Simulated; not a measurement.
Mg V, 8 electrons, occupied as [He] 2p6 (not the ground configuration). Calculated with a radial shooting solver on a logarithmic mesh with Libxc functionals: non-relativistic Kohn-Sham, PBE, spin-unpolarised, spherical densities, point nucleus.

Unscreened Slater integrals over Kohn-Sham orbitals (hartree). Empty in this configuration: 2s.

integral     value
F0(2p,2p)   1.4934
F2(2p,2p)  0.69127
F0(2p,1s)   2.0914
G1(2p,1s)  0.28372
F0(2p,2s)   1.4272
G1(2p,2s)  0.85474
F0(1s,1s)   7.2002
F0(1s,2s)   1.9511
G0(1s,2s)  0.15893
F0(2s,2s)   1.3838

Time and hardware: the run behind this took 0.05 s of wall time on one thread (processor not recorded).
